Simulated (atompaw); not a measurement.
PBE PAW (atompaw) dataset for germanium (Ge), scalar-relativistic all-electron reference.

- Element: Ge (Z = 32)
- Generator: atompaw 4.2.0.5
- Type: PAW
- Functional: PBE
- Relativity: scalar-relativistic
- Frozen core: [Ar] 3d10
- Valence charge: 4
- Reference configuration: 4s1.5 4p2.5
- Partial waves: 4s (bound): rc 1.95 bohr; 4s channel at -0.5 Ry: rc 1.95 bohr; 4p (bound): rc 1.95 bohr; 4p channel at 0.85 Ry: rc 1.95 bohr
- Local potential: vpsmatchnc scheme with l = 2 at -0.5 Ry, radius 1.35 bohr
- Core correction: smooth core density matched at 1.55 bohr
- Augmentation charge: besselshape compensation charge, radius 1.90 bohr; PAW radius 1.95 bohr; waves and projectors: custom polynom vanderbiltortho

All-electron outer shells of the reference configuration (PBE, scalar-relativistic, ld1.x):

```json
{"shell": "3p", "level (eV)": "-116.53", "outermost node (bohr)": "0.23", "outermost maximum (bohr)": "0.54"}
{"shell": "3d", "level (eV)": "-30.20", "outermost node (bohr)": "–", "outermost maximum (bohr)": "0.50"}
{"shell": "4s", "level (eV)": "-12.22", "outermost node (bohr)": "0.77", "outermost maximum (bohr)": "1.73"}
{"shell": "4p", "level (eV)": "-4.25", "outermost node (bohr)": "0.82", "outermost maximum (bohr)": "2.19"}
```

(1) Is a potential produced?

Results:

(1) No. atompaw 4.2.0.5 stopped with "atompaw: The overlap operator has at least one negative eigenvalue!": the overlap operator built from these waves and projectors is not positive definite.

The atompaw run behind this lasted 7.2 s of wall time on one thread (processor not recorded).
